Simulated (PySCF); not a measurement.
From one molecule to another.

First species: C2H5NOSi.
Atom-mapped SMILES: `[SiH3:1][O:2][C@H:3]1[CH:4]=[N:5]1` (hydrogens: H6, H7, H8 on Si1; H9 on C3; H10 on C4)

Second species: C7H6S.
InChI=1S/C7H6S/c1-2-4-7-5-3-6-8-7/h3,5-6H,1H3

Levels: wB97X-D/def2-SVPD for dipole moment, HOMO energy, LUMO energy, HOMO–LUMO gap, static isotropic polarisability and electronic spatial extent ⟨r²⟩ about the centre of nuclear charge; TDDFT wB97X-D/def2-SVPD for lowest singlet excitation; TDA wB97X-D/def2-SVPD for lowest triplet excitation (Tamm–Dancoff); ΔSCF wB97X-D/def2-SVPD for vertical ionisation energy; PBE0-D3(BJ)/def2-SVP for rotational constant A and rotational constant C. Geometries: PBE0-D3(BJ)/def2-SVP. Each species is one conformer at its optimised geometry, gas phase, non-relativistic unless stated; the electronic structure was computed with PySCF and density fitting.

Dipoles, sizes and rotational constants follow the conformer. The torsions of the flexible species, by atom-mapped SMILES:
- `[SiH3:1][O:2][C@H:3]1[CH:4]=[N:5]1`: Si1–O2–C3–C4 -43°

```csv
property,column X,column Y
dipole moment,1.89 D,0.69 D
HOMO energy,-9.34 eV,-8.00 eV
LUMO energy,0.83 eV,0.63 eV
HOMO–LUMO gap,10.17 eV,8.63 eV
lowest singlet excitation,4.59 eV,4.79 eV
lowest triplet excitation (Tamm–Dancoff),3.99 eV,3.18 eV
static isotropic polarisability,56.7 au,106.0 au
vertical ionisation energy,9.73 eV,8.08 eV
electronic spatial extent ⟨r²⟩ about the centre of nuclear charge,525 bohr²,1432 bohr²
rotational constant A,10.455 GHz,5.234 GHz
rotational constant C,2.502 GHz,0.781 GHz
```

(1) Which column belongs to which species?

(2) How does each property change from the first species to the second?

Answers

(1) Column X is the first species and column Y the second. The first has 10 atoms and 46 electrons, the second 14 and 64.

(2) dipole moment -1.20 D; HOMO energy +1.34 eV; LUMO energy -0.20 eV; HOMO–LUMO gap -1.54 eV; lowest singlet excitation +0.20 eV; lowest triplet excitation (Tamm–Dancoff) -0.81 eV; static isotropic polarisability +49.3 au; vertical ionisation energy -1.65 eV; electronic spatial extent ⟨r²⟩ about the centre of nuclear charge +907 bohr²; rotational constant A -5.221 GHz; rotational constant C -1.721 GHz.

On the first: The principal polarisabilities are 52.1, 53.4 and 64.6 au; their mean is the isotropic value. The dipole matches unit charges of opposite sign 0.39 Å apart (1 e·Å = 4.8032 D).

On the second: The polarisability is 15.71 Å³ as a volume (1 au = 0.148185 Å³), or 1.66 au for each of the 64 electrons. The 10 singlets span 4.79 to 7.08 eV, and their oscillator strengths add up to 0.61.

Wall times with 10 to 14 atoms in the input: PBE0-D3(BJ)/def2-SVP geometry optimisation (2 runs), 28 to 54 s each; TDDFT wB97X-D/def2-SVPD (2 runs), 34 s to 2.8 min each. They ran on one thread (processor not recorded). Each time covers all that its run computed.
